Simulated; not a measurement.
Si4+, configuration [Ne]. Method: non-relativistic Kohn-Sham, OLYP, spin-unpolarised, spherical densities, point nucleus; computed with a radial shooting solver on a logarithmic mesh with Libxc functionals.

Normalised radial functions P(r) = r R(r), r in bohr:

r	1s	2s	2p
0.005701	0.5348	0.1425	0.0027
0.00719	0.6605	0.1760	0.0043
0.00914	0.8171	0.2175	0.0068
0.01153	0.9967	0.2650	0.0107
0.01454	1.2052	0.3199	0.0166
0.01833	1.4415	0.3816	0.0258
0.02312	1.7006	0.4481	0.0397
0.02916	1.9719	0.5155	0.0606
0.03677	2.2374	0.5773	0.0915
0.04674	2.4777	0.6244	0.1383
0.05895	2.6407	0.6389	0.2029
0.07434	2.6960	0.6046	0.2918
0.09375	2.6082	0.5018	0.4096
0.1182	2.3592	0.3140	0.5583
0.1491	1.9623	0.0350	0.7345
0.188	1.4711	-0.3212	0.9264
0.239	0.9534	-0.7272	1.1174
0.3015	0.5321	-1.0846	1.2590
0.3802	0.2428	-1.3239	1.3196
0.4794	0.0863	-1.3798	1.2705
0.6046	0.0224	-1.2366	1.1073
0.7625	0.0040	-0.9435	0.8564
0.9616	0.0004	-0.5998	0.5735
1.222	0.0000	-0.3020	0.3178
1.542	0.0000	-0.1215	0.1466
1.944	0.0000	-0.0358	0.0518
2.452	0.0000	-0.0069	0.0127
3.092	0.0000	-0.0008	0.0020
3.9	0.0000	0.0000	0.0002
4.918	0.0000	0.0000	0.0000

1s: eigenvalue -1836.3 eV, 0 radial nodes, <r> = 0.112 bohr, 90 % of the charge inside 0.199 bohr. 2s: eigenvalue -192.44 eV, 1 radial node at r = 0.153 bohr, <r> = 0.565 bohr, 90 % of the charge inside 0.887 bohr. 2p: eigenvalue -149.10 eV, 0 radial nodes, <r> = 0.531 bohr, 90 % of the charge inside 0.888 bohr.

Timing: the run behind this took 0.06 s (wall time) on one thread (processor not recorded).
